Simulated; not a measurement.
Reactions of C$_{2}$H$_{7}$BrSi (`CC[SiH2]Br`).

Program: an electronic-structure code. Geometries: PBE0-D4/def2-TZVP. ΔE: electronic, gas phase. CBS: MP2 limit from def2 TZ/QZ plus the TZ coupled-cluster correction, frozen cores. This one scheme is used for every species. Functionals use def2-TZVPP. Elements past krypton have def2 core potentials. For Br, Te outer-core shells are correlated without core-valence functions, which leaves a few kJ/mol of doubt a bond. Scalar relativity is left out up to krypton. Each species was taken in one conformer, which may not be the lowest.

| reaction | HF/CBS(def2) (kcal/mol) | PBE-D4 (kcal/mol) | CCSD(T)/CBS(def2) (kcal/mol) |
| --- | --- | --- | --- |
| `CC[SiH2]Br` + `OBS` → `CCOBS` + `[SiH3]Br` | 14.0 | 18.0 | 18.2 |
| `CC[SiH2]Br` + `BN=C` → `C=NBC` + `C[SiH2]Br` | -12.6 | -12.5 | -12.4 |
| `CC[SiH2]Br` + HBr → `Br[SiH2]Br` + ethane | -24.5 | -21.8 | -22.4 |
| `CC[SiH2]Br` + H₂Te → `CC[TeH]` + `[SiH3]Br` | 8.9 | 9.1 | 7.9 |
| `CC[SiH2]Br` + `C=[N][AlH2]` → `C=[N][AlH][SiH2]Br` + ethane | -1.5 | -5.9 | -2.7 |
| `CC[SiH2]Br` + `C#CO` → `C#CO[SiH2]Br` + ethane | -26.4 | -19.7 | -22.4 |
| `CC[SiH2]Br` + H₂ → `[SiH3]Br` + ethane | -11.7 | -4.1 | -4.5 |
| `CC[SiH2]Br` + `C[NH][AlH][SH]` → `C[N](C)[AlH][SH]` + `C[SiH2]Br` | 5.0 | 3.6 | 4.4 |
| `CC[SiH2]Br` + H–F → `FC[SiH2]Br` + CH₄ | 10.0 | 12.5 | 15.7 |
| `CC[SiH2]Br` + H₂ → `CC[SiH3]` + HBr | 16.0 | 19.0 | 19.8 |

Largest T1 diagnostic: 0.016, for `BN=C`.

Wall-clock times of runs on species here (2 to 13 atoms): PBE-D4/def2-TZVPP single point (23 runs), 0.1 to 14 s each on 2 to 4 threads, plus one NVIDIA H100 GPU for one of the runs; PBE0-D4/def2-TZVP vibrational analysis (21 runs), 0.15 s to 5.3 min each on 2 to 4 threads. They ran on various AMD EPYC, Arm Neoverse and Intel Xeon processors (where recorded). Some hosts and some GPUs were shared, and the program was a development build.
